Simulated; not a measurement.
Kinetic energies: the exact non-interacting value of the Kohn-Sham orbitals and orbital-free approximations, in hartree. Species: Sn22+ [Ar] 3d10; Re+ [Xe] 4f14 5d5 6s1; Rn [Rn]; Cn [Rn] 5f14 6d10 7s2; Tc2+ [Kr] 4d5. Calculated with a radial shooting solver on a logarithmic mesh with Libxc functionals: non-relativistic Kohn-Sham, r2SCAN, spin-polarised, spherical densities, point nucleus; meta-GGA in the generalised Kohn-Sham scheme. Every spin shell is full or empty, so the densities are truly spherical. Functionals are evaluated on that one density, not self-consistently.

| functional | Sn22+ | Re+ | Rn | Cn | Tc2+ |
|---|---|---|---|---|---|
| exact | 5811.18 | 15784.5 | 21866.5 | 40936.9 | 4204.23 |
| Thomas-Fermi | 5501.9 | 15036 | 20885 | 39247 | 3972.2 |
| von Weizsacker | 2521.4 | 5717.7 | 7556.4 | 12939 | 1838.8 |
| TF + vW | 8023.3 | 20754 | 28441 | 52186 | 5811.0 |
| TF + vW/9 | 5782.1 | 15672 | 21724 | 40685 | 4176.5 |
| LC94 | 5824.1 | 15784 | 21876 | 40956 | 4208.2 |
| APBEK | 5827.1 | 15788 | 21881 | 40961 | 4210.8 |
| revAPBEK | 5838.5 | 15811 | 21910 | 41008 | 4219.0 |
| Perdew 92 | 5782.6 | 15673 | 21726 | 40688 | 4176.9 |
| Thakkar | 5788.8 | 15661 | 21697 | 40586 | 4183.5 |
| Pearson | 5761.5 | 15646 | 21693 | 40636 | 4164.5 |
| Ernzerhof | 5803.2 | 15706 | 21769 | 40756 | 4189.5 |

Cost: 5 timed runs behind this took 0.2 to 0.53 s of wall time each (median 0.38 s), on one thread (processor not recorded).
